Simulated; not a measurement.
S-phenylthianthrenium salts: PBE-D4/def2-SVP single points on relaxed structures, gas phase. Binding counts from free atoms in the multiplicity of their measured ground term, without zero-point energy. The structures are stationary points that may keep the symmetry of their start.

```json
{"species": "S-phenylthianthrenium hydroxide (C18H14OS2)", "atoms": "35", "state": "singlet", "geometry": "PBE-D4/def2-SVP", "HOMO (eV)": "-4.67", "LUMO (eV)": "-1.77", "gap (eV)": "2.90", "binding per atom (eV)": "5.29", "point group (within 0.1 Å)": "–"}
{"species": "S-phenylthianthrenium trifluoroacetate (C20H13F3O2S2)", "atoms": "40", "state": "singlet", "geometry": "r2SCAN-D4/def2-SVP", "HOMO (eV)": "-4.76", "LUMO (eV)": "-2.40", "gap (eV)": "2.36", "binding per atom (eV)": "5.39", "point group (within 0.1 Å)": "–"}
{"species": "S-phenylthianthrenium bistriflimide (C20H13F6NO4S4)", "atoms": "48", "state": "singlet", "geometry": "PBE-D4/def2-SVP", "HOMO (eV)": "-5.90", "LUMO (eV)": "-2.73", "gap (eV)": "3.17", "binding per atom (eV)": "5.07", "point group (within 0.1 Å)": "–"}
```

The gap (eV) runs from 2.36 (S-phenylthianthrenium trifluoroacetate) to 3.17 (S-phenylthianthrenium bistriflimide).

Timing: 11 of the runs behind this (inputs of 35 to 48 atoms) needed 3 s to 7.8 min of wall time each (median 13 s), on one NVIDIA H100 GPU, with 2 threads of AMD EPYC 7R13. The hosts and some GPUs were shared, and the program was a development build.
